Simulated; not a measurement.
Results of a calculation; reference values are marked as such.
Species: Lr70+. Configuration: [Ar] 3d10 4s2 4p3. Level of theory: Dirac Kohn-Sham, LB94 model potential, spin-unpolarised, spherical densities, finite nucleus; open shells fill j = l - 1/2 first; Fermi nuclear charge, rms radius 5.95 fm (estimated from 0.836 A^(1/3) + 0.57 fm) (a radial shooting solver on a logarithmic mesh with Libxc functionals).

Normalised radial functions P(r) = r R(r) (large component), r in bohr:

```
   r/bohr * 3p1/2 (the largest magnitude, 3.17, reaches the edge; | marks zero)
0.0006953                             |*
0.0008839                             | *
 0.001115                             | *
 0.001417                             | *
 0.001787                             |  *
 0.002272                             |  *
 0.002865                             |   *
 0.003642                             |    *
 0.004593                             |     *
 0.005839                             |       *
 0.007423                             |         *
 0.009362                             |           *
   0.0119                             |             *
  0.01501                             |              *
  0.01908                             |               *
  0.02406                             |               *
  0.03059                             |            *
  0.03858                             |      *
  0.04904                           * |
  0.06185                *            |
  0.07862       *                     |
  0.09915  *                          |
    0.126    *                        |
    0.159           *                 |
   0.2021                   *         |
   0.2548                         *   |
    0.324                            *|
   0.4086                             *
   0.5194                             *
    0.655                             *
   0.8327                             *
```

3p1/2: eigenvalue -11904.1 eV, 1 radial node at r = 0.0465 bohr, <r> = 0.113 bohr, 90 % of the charge inside 0.172 bohr.

Cost: the run behind this took 0.12 s of wall time on one thread (processor not recorded).
